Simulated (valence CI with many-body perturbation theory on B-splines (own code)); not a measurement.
Fl⁴⁹⁺ in brief

Method: configuration interaction combined with many-body perturbation theory (CI+MBPT): five valence electrons over a frozen Dirac-Fock core [Kr] 4d10 4f14, a basis of 9 s, 9 p, 8 d, 6 f, 3 g, 1 h functions for each j, with the one-electron correlation potential Σ1 (screened to all orders), the two-electron term Σ2, the three-electron term Σ3, Breit, model QED; selected single and double excitations, second order for the rest (own B-spline code, finite nucleus).

No measured spectrum was set against this ion. As an estimate, large intervals hold to a few tenths of a per cent, small ones and those within an open d or f shell to about a per cent. The list stops below the first excitations out of the core. The start configuration was taken from a lighter ion of the sequence.

Levels are named by their leading jj configuration (3d3/2^4 stands for four electrons in 3d with j = 3/2), which in mixed levels can hold well under half, so a name can repeat and another be missing.

Rates and lifetimes use the calculated energies. Strong lines usually hold to 10 to 20 %, long lifetimes can be off by a factor of two.

(1) What is the ground level?

(2) What is the ionisation energy?

(3) Among levels below 3163300 cm⁻¹, which E1 lines absorb most strongly from the ground level?

(4) Where does the other parity begin?

(5) How well does LS coupling describe the low levels?

Results:

(1) (5s^2 5p1/2^2 5p3/2) J=3/2, composition 49 % 5s²5p³ ²P° + 27 % 5s²5p³ ²D° + 23 % 5s²5p³ ⁴S°, g = 1.337.

(2) 2125.3 eV.

(3) to (5s^2 5p1/2^2 5d5/2) J=5/2 at 5.323 nm, f = 0.603; to (5s^2 5p1/2^2 5d3/2) J=3/2 at 7.020 nm, f = 0.0471.

(4) At (5s^2 5p1/2^2 5d3/2) J=3/2, 1424600 cm⁻¹.

(5) Among the lowest 6 levels the leading LS term, summed over configurations, holds 64 % on average. For single configurations the figures are 64 % in LS and 100 % in jj coupling. Terms mix most in the J = 5/2 level at 1878700 cm⁻¹, where the leading one holds 36 %.

The run behind this took 2.3 min of wall time on one thread of Intel Xeon Platinum 8259CL (Skylake/Cascade Lake). The host was shared with other jobs.
